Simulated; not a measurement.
An input meant for ZnMe(NH2) (CH5NZn) (charge 0, singlet).

```yaml
crystal:
  periodic: [false, false, false]
  atoms:
    - {symbol: Zn, position_ang: [0.000787, -0.039836, -0.564246]}
    - {symbol: C, position_ang: [-0.018716, -0.022175, 3.058742]}
    - {symbol: H, position_ang: [0.096889, 1.899011, 3.804787]}
    - {symbol: H, position_ang: [1.581924, -1.096531, 3.800935]}
    - {symbol: H, position_ang: [-1.748661, -0.887682, 3.782451]}
    - {symbol: N, position_ang: [0.023141, -0.340248, -3.985167]}
    - {symbol: H, position_ang: [1.576249, 0.243194, -4.934687]}
    - {symbol: H, position_ang: [-1.511612, 0.244266, -4.962815]}
basis:
  gaussian: {orbitals: def2-TZVP, nuclear_model: gaussian}
hamiltonian: {xc: {name: wB97}, pseudopotentials: {relativity: scalar}}
scf: {lower_state_search: off}
```

```sh
$ dft run in.yaml --threads 4 --pin off --events-out ev --progress --plain --max-ram 3916MiB
```

Output, abridged:

```
Functional definition: wB97
1015 factors; their error is unknown
298 factors; integrals over basis functions are off by at most 2.1e-4 eV
mean field evaluation 1: about -51352.1448 eV, gradient 6.4e1 eV
mean field evaluation 2: about -51099.2279 eV, gradient 1.7e2 eV
mean field evaluation 4: about -51360.3637 eV, gradient 4.2e1 eV
mean field evaluation 8: about -51361.2861 eV, gradient 3.2e1 eV
mean field evaluation 16: about -51364.7648 eV, gradient 7.4e-6 eV
mean field -51364.76481212 eV, -1887.6202905575 hartree, gradient 7.4e-6 eV, S^2 0.000000; 0 other end points of the search recorded, 0 dependent functions left out
reference -51364.76479632 eV, -1887.6202899767 hartree; 24, 24 occupied and 116, 116 virtual orbitals, 1015 factors
Total energy: -51364.76479632 eV, -1887.6202899767 hartree
Relativity: scalar
Checks for a lower state left out: stability, starts, cluster_reference, orbital_swaps, neighbouring_geometries, increment
```

Something in this input is off. What?

The coordinates are in bohr but typed as ångström. Self-consistency was reached. The result belongs to that input, not to the species as meant.

Cost: a run of the calculation behind this (8 atoms in its input) needed 2.9 s of wall time on 4 threads of Intel Xeon at 2.5 GHz. The host was shared, so the time is rough. The program was a development build.
